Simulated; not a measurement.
Consider the redistribution: `C[B]([SiH3])[SnH3]` + `C=C[SiH2]S` → `C=C[SiH2][SnH3]` + `CB([SiH3])S`.

Calculated with an electronic-structure code (gas phase, PBE0-D4/def2-TZVP geometries, no zero-point term in ΔE). CCSD(T)/CBS adds triple-zeta CCSD(T) − MP2 to the extrapolated MP2 energy (def2 sets, frozen cores). Functionals use def2-TZVPP. Elements past krypton have def2 core potentials. For Sn outer-core shells are correlated without core-valence functions, which leaves a few kJ/mol of doubt a bond. Each species was taken in one conformer, which may not be the lowest.

CCSD(T)/CBS gives -0.70 eV.

**Question.** Another level gave -0.72 eV. Which?
A. HF/def2-TZVPP
B. ωB97M-V/def2-TZVPP
C. PBE/def2-TZVPP
D. r2SCAN/def2-TZVPP

**Answer.** B. ωB97M-V -0.72, r2SCAN -0.78, PBE -0.82, HF/def2-TZVPP -0.64 eV.

Largest T1 diagnostic among the species: 0.014.

In def2-TZVPP, CCSD(T) changes the Hartree–Fock value by −0.08 eV (the triples alone add −0.03 eV) and MP2 changes it by −0.09 eV. From PBE to PBE0 (25 % exact exchange), in def2-TZVPP and without D4, ΔE moves by +0.03 eV.

CCSD(T)/CBS has its own doubt, a few kJ/mol and more with outer-core shells, so smaller differences from it don't rank the levels.

Wall times of runs on species here (10 to 13 atoms): PBE0-D4/def2-TZVPP single point (4 runs), 2.3 to 4.7 s each; CCSD(T)/def2-TZVPP single point (4 runs), 64 s to 5.5 min each. They ran on 2 to 4 threads of various AMD EPYC, Arm Neoverse and Intel Xeon processors. The hosts were shared, so the times are rough. The program was a development build.
